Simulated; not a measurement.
Compare A (`CC(F)OC(F)F`) with its isomer B (`COC(F)C(F)F`).

Isolated molecules relaxed with PBE0-D4/def2-TZVP; ΔE leaves out vibrations. CCSD(T)/CBS adds triple-zeta CCSD(T) − MP2 to the extrapolated MP2 energy (def2 sets, frozen cores). Functionals use def2-TZVPP. B3LYP here is the variant with VWN-RPA as its local correlation; programs differ in this. Each species was taken in one conformer, which may not be the lowest.

(1) Which is lower in electronic energy at CCSD(T)/CBS, and by how much? (An estimate is asked.)

(2) Give E(B) − E(A) in kcal/mol with CCSD/def2-TZVPP, B3LYP, ωB97M-V, B3LYP-D4, MP2/def2-TZVPP, HF/def2-TZVPP, PBE-D4. (Estimate.)

Largest T1 diagnostic: 0.012.

Results:

(1) Computed: A, by 16.2 kcal/mol.

(2) The program gave: CCSD/def2-TZVPP 16.3, B3LYP 15.5, ωB97M-V 16.6, B3LYP-D4 15.6, MP2/def2-TZVPP 17.1, HF/def2-TZVPP 16.1, PBE-D4 16.1. None reverses the order clearly.

Wall times of runs on species here: CCSD(T)/def2-TZVPP single point (2 runs), 5.5 s to 5.7 min each. They ran on 2 to 8 threads of AMD EPYC 7R13 or Arm Neoverse V2, plus one NVIDIA H100 GPU for one of the runs. Shared hosts and GPUs; development build.
